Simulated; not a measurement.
Reaction (formal exchange of groups at a Ge–N bond): `[CH3][Ge]([NH2])([OH])[F]` + CH₄ → `[CH3][Ge]([CH3])([OH])[F]` + NH₃

Isolated molecules relaxed with PBE0-D4/def2-TZVP; ΔE leaves out vibrations. CCSD(T)/CBS is the MP2 limit (def2-TZVPP, def2-QZVPP) plus CCSD(T) − MP2 in def2-TZVPP, frozen cores. This one scheme is used for every species. For Ge outer-core shells are correlated without core-valence functions, which leaves a few kJ/mol of doubt a bond. Scalar relativity is left out up to krypton. Each species was taken in one conformer, which may not be the lowest.

| species | CCSD(T)/CBS(def2) energy (Eh) |
| --- | --- |
| `[CH3][Ge]([NH2])([OH])[F]` | -2347.55321 |
| CH₄ | -40.46206 |
| `[CH3][Ge]([CH3])([OH])[F]` | -2331.49638 |
| NH₃ | -56.50880 |

Work out ΔE.

ΔE = (-2331.49638) + (-56.50880) − (-2347.55321) − (-40.46206) = 0.01009 Eh = +6.3 kcal/mol.

Largest T1 diagnostic among the species: 0.011.

In def2-TZVPP, CCSD(T) changes the Hartree–Fock value by −2.5 kcal/mol (the triples alone add −0.2 kcal/mol) and MP2 changes it by −2.4 kcal/mol.

Wall times of runs on species here: MP2/def2-QZVPP single point (2 runs), 8 to 22 s each. They ran on 2 to 4 threads of AMD EPYC 7R13 or Arm Neoverse V2, plus one NVIDIA H100 GPU for one of the runs. Shared hosts and GPUs; development build.
